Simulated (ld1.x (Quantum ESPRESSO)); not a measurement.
## Transferability test, PAW potential for Mg (Z = 12)

ld1.x (Quantum ESPRESSO) 7.5 input, shortened:

```
&input
   title='Mg', zed=12., rel=1, dft='PBESOL', iswitch=3,
   config='[Ne] 3s1 3p0 3d-2'
 /
 &inputp
   pseudotype=3, lpaw=.true., tm=.true., lloc=-1, rcloc=0.95,
   nlcc=.true., new_core_ps=.true.,
   which_augfun='GAUSS', rmatch_augfun=0.85
 /
5
2S  1  0   2.00   0.00  0.95  1.20  0.0
3S  2  0   1.00   0.00  0.95  1.20  0.0
2P  2  1   6.00   0.00  1.15  1.55  0.0
3P  3  1   0.00   0.00  1.15  1.55  0.0
3D  3  2  -2.00   0.05  1.45  1.60  0.0
 &test
   configts(1)='2s2 2p6 3s1 3p0'
 /
```

Energies are relative to the spin-unpolarised reference configuration 2s2 2p6 3s1 3p0; without spin polarisation the order of configurations can differ from experiment. Not all tests gave a result: 1 of 7 tests not solved or not reliable. Left out of the table: 2s2 2p5 3s2 3p0 (solver errors, printed error -1003 eV).

Its overlap operator is not positive definite in a basis up to 400 Ry (lowest eigenvalue s -0.13), so the file is unfit for use: the generalised eigenproblem breaks down once the basis is large enough, and its test numbers describe a broken file.

| valence configuration | charge | ΔE all-electron (eV) | error AE − PS (meV) |
| --- | --- | --- | --- |
| 2s2 2p6 3s2 3p0 | 0 | -7.920 | +0.1 |
| 2s2 2p6 3s0 3p0 | +2 | 14.816 | -0.1 |
| 2s2 2p6 3s1.5 3p0 | +0.5 | -4.792 | +0.1 |
| 2s2 2p6 3s0 3p1 | +1 | 4.310 | +3.8 |
| 2s2 2p6 3s1 3p1 | 0 | -4.446 | +0.7 |
| 2s2 2p6 3s0 3p2 | 0 | -0.794 | +4.3 |

The ghost test of this file was not conclusive.

The run behind this needed 2 s of wall time on one thread (processor not recorded).
